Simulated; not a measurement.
Reactions of CH$_{9}$BO$_{2}$Si$_{2}$, SMILES `CB(O[SiH3])O[SiH3]`.

Computed with an electronic-structure code on PBE0-D4/def2-TZVP structures; ΔE is electronic, products minus reactants. CCSD(T)/CBS is the MP2 limit (def2-TZVPP, def2-QZVPP) plus CCSD(T) − MP2 in def2-TZVPP, frozen cores. This one scheme is used for every species. DFT in def2-TZVPP. B3LYP here is the variant with VWN-RPA as its local correlation; programs differ in this. Each species was taken in one conformer, which may not be the lowest.

| reaction | CCSD/CBS(def2) (kJ/mol) | ωB97X-V (kJ/mol) | B3LYP-D4 (kJ/mol) | MP2/CBS(def2) (kJ/mol) | CCSD(T)/CBS(def2) (kJ/mol) |
| --- | --- | --- | --- | --- | --- |
| `CB(O[SiH3])O[SiH3]` + `NB(Cl)Cl` → `CNB(Cl)Cl` + `[SiH3]OBO[SiH3]` | 69 | 68 | 69 | 69 | 68 |
| `CB(O[SiH3])O[SiH3]` + H₂S → `[SiH3]OB(S)O[SiH3]` + CH₄ | -59 | -61 | -64 | -66 | -61 |
| `CB(O[SiH3])O[SiH3]` + HCl → `CB(Cl)O[SiH3]` + `O[SiH3]` | 32 | 30 | 36 | 24 | 30 |
| `CB(O[SiH3])O[SiH3]` + CH₄ → `CB(C)O[SiH3]` + `O[SiH3]` | 134 | 134 | 142 | 133 | 134 |
| `CB(O[SiH3])O[SiH3]` + H–F → `CB(F)O[SiH3]` + `O[SiH3]` | -23 | -28 | -22 | -19 | -21 |
| `CB(O[SiH3])O[SiH3]` + H₂S → `CB(S)O[SiH3]` + `O[SiH3]` | 62 | 61 | 63 | 53 | 59 |
| `CB(O[SiH3])O[SiH3]` + `C=C[Si](N)(O)Cl` → `CB(N)O[SiH3]` + `C=C[Si](O)(Cl)O[SiH3]` | -54 | -52 | -53 | -54 | -53 |
| `CB(O[SiH3])O[SiH3]` + H₂ → `[SiH3]OBO[SiH3]` + CH₄ | -32 | -30 | -29 | -27 | -29 |
| `CB(O[SiH3])O[SiH3]` + `[SiH3]O[SiH3]` → `[SiH3]OB(O[SiH3])O[SiH3]` + `C[SiH3]` | -29 | -31 | -30 | -27 | -30 |
| `CB(O[SiH3])O[SiH3]` + NH₃ → `NB(O[SiH3])O[SiH3]` + CH₄ | -101 | -102 | -105 | -101 | -100 |

Largest T1 diagnostic: 0.013, for `[SiH3]OBO[SiH3]`.

Wall times of runs on species here (2 to 16 atoms): PBE0-D4/def2-TZVPP single point (23 runs), 0.05 to 6 s each on 2 to 4 threads, plus one NVIDIA H100 GPU for 6 of the runs; PBE0-D4/def2-TZVP vibrational analysis (18 runs), 0.15 s to 5.7 min each on 2 to 4 threads, plus one NVIDIA H100 GPU for one of the runs. They ran on various AMD EPYC and Arm Neoverse processors (where recorded). Some hosts and some GPUs were shared, so the times are rough. The program was a development build.
